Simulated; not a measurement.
`FC1([SeH])O[SiH2]1` + `[SiH3]P` → `P[SiH2][SeH]` + `FC1O[SiH2]1`  (formal exchange of groups at the Se–C bond)

Computed with an electronic-structure code on PBE0-D4/def2-TZVP structures; ΔE is electronic, products minus reactants. CBS: MP2 limit from def2 TZ/QZ plus the TZ coupled-cluster correction, frozen cores. This one scheme is used for every species. DFT in def2-TZVPP. B3LYP here is the variant with VWN-RPA as its local correlation; programs differ in this. For Se outer-core shells are correlated without core-valence functions, which leaves a few kJ/mol of doubt a bond. Scalar relativity is left out up to krypton. Each species was taken in one conformer, which may not be the lowest.

`FC1([SeH])O[SiH2]1`:

Z-matrix (Å, degrees):
```
C
Se 1 1.943
O 1 1.409 2 111.3
F 1 1.355 2 111.6 3 -126.1
Si 1 1.821 2 125.2 3 69.4
H 2 1.468 1 93.4 3 -168.0
H 5 1.476 1 121.3 2 166.5
H 5 1.476 1 122.2 2 0.4
```

`[SiH3]P`:

Cartesian coordinates in Å:
```
Si -0.513 -0.490 -0.410
P 0.914 0.276 1.160
H -1.797 -0.822 0.260
H 0.064 -1.731 -0.988
H -0.777 0.477 -1.507
H 0.258 1.531 1.278
H 1.851 0.758 0.207
```

`P[SiH2][SeH]`:

Cartesian coordinates in Å:
```
P 0.396 -1.898 0.190
Si -0.014 0.272 0.606
Se -0.365 1.380 -1.358
H -0.698 -2.023 -0.708
H 1.330 -1.615 -0.841
H 1.151 0.841 1.330
H -1.209 0.366 1.483
H -0.590 2.677 -0.702
```

`FC1O[SiH2]1`:

Z-matrix (Å, degrees):
```
C
O 1 1.418
Si 1 1.819 2 61.0
F 1 1.360 2 112.6 3 113.9
H 1 1.089 2 113.7 3 -121.2
H 3 1.476 1 120.6 2 99.0
H 3 1.478 1 123.6 2 -96.1
```

```csv
level,ΔE (kJ/mol)
PBE,-99.8
B3LYP,-101.2
```

Q: What does CCSD(T)/CBS give? (Best estimate.)

A: Computed: -106.0 kJ/mol. The listed levels differ from it by 6.2, 4.8 kJ/mol.

Largest T1 diagnostic among the species: 0.015.

In def2-TZVPP, CCSD(T) changes the Hartree–Fock value by +12.6 kJ/mol (the triples alone add +2.7 kJ/mol) and MP2 changes it by +9.9 kJ/mol. From PBE to PBE0 (25 % exact exchange), in def2-TZVPP and without D4, ΔE moves by −6.8 kJ/mol.

CCSD(T)/CBS has its own doubt, a few kJ/mol and more with outer-core shells, so smaller differences from it don't rank the levels.

Wall times of runs on species here (7 to 8 atoms): PBE0-D4/def2-TZVPP single point (4 runs), 2.1 to 4.5 s each on 2 to 4 threads; PBE0-D4/def2-TZVP relaxation (4 runs), 15 to 43 s each on 2 to 4 threads; CCSD(T)/def2-TZVPP single point (4 runs), 14 s to 2.8 min each on 2 to 4 threads; PBE0-D4/def2-TZVP vibrational analysis (3 runs), 78 s to 2.6 min each on 2 threads. The processor was Arm Neoverse V1 (where recorded). Some hosts were shared, so the times are rough. The program was a development build.
